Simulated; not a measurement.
# Isomers of C2H2BF

2 of its isomers, all singlets with charge 0: A = `C#CBF`; B = `FC1=CB1`.

Shapes, held fixed at every level: PBE0-D4/def2-TZVP. Programs: an electronic-structure code.

A:

```xyz
6

C    -0.0211    0.9884   -1.2585
C     0.0009    0.2224   -0.3272
B     0.0260   -0.6846    0.8918
F     0.0649   -1.9944    0.7290
H    -0.0404    1.6585   -2.0876
H     0.0117   -0.2543    2.0064
```

B:

```xyz
6

F    -0.4667   -1.9096    0.5977
C    -0.2431   -0.6711    0.2320
C     0.7483    0.0616   -0.2781
B    -0.5475    0.7364    0.0074
H     1.7732    0.0125   -0.6170
H    -1.2221    1.7061    0.0117
```

Electronic energies in kJ/mol, without zero-point or thermal terms.

Problem. From chemical knowledge, estimate the order of stability.

Solution. A < B in rising energy, over a span of 184 kJ/mol, by CCSD(T)/CBS estimate. All levels agree on that. The B − A difference spans +126.0 to +184.2 kJ/mol over the levels. The CBS estimate extrapolates MP2 from def2-TZVPP and def2-QZVPP and adds CCSD(T) − MP2 in the triple-zeta set, cores frozen.

```json
{"level": "SPW92/def2-TZVPP", "kind": "LDA", "B − A": "+126.0"}
{"level": "B3LYP-D4/def2-TZVPP", "kind": "global hybrid", "B − A": "+173.6"}
{"level": "r2SCAN0-D4/def2-TZVPP", "kind": "global hybrid", "B − A": "+151.3"}
{"level": "wB97M-V/def2-TZVPP", "kind": "range-separated hybrid", "B − A": "+162.1"}
{"level": "wB97X-V/def2-TZVPP", "kind": "range-separated hybrid", "B − A": "+152.6"}
{"level": "MP2/def2-SVP", "kind": "perturbation theory", "B − A": "+182.9"}
{"level": "CCSD(T)/def2-TZVPP", "kind": "coupled cluster or CI", "B − A": "+184.2"}
{"level": "CCSD(T)/CBS estimate", "kind": "coupled cluster or CI", "B − A": "+183.7"}
```

Run times: 16 of the runs behind this (inputs of 6 atoms) needed 0.35 to 37 s of wall time each (median 1.9 s), on 2 threads of AMD EPYC 9R45 (where recorded). Among them: CCSD(T)/def2-SVP single point (2 runs), 0.5 to 1.1 s each; r2SCAN0-D4/def2-TZVPP single point (2 runs), 1 to 2 s each; wB97M-V/def2-TZVPP single point (2 runs), 2.2 to 4.1 s each; PBE0-D4/def2-TZVP vibrational analysis (2 runs), 20 to 37 s each. The times give a sense of scale, and aren't a controlled comparison. Some hosts were shared with other jobs. The program was a development build.
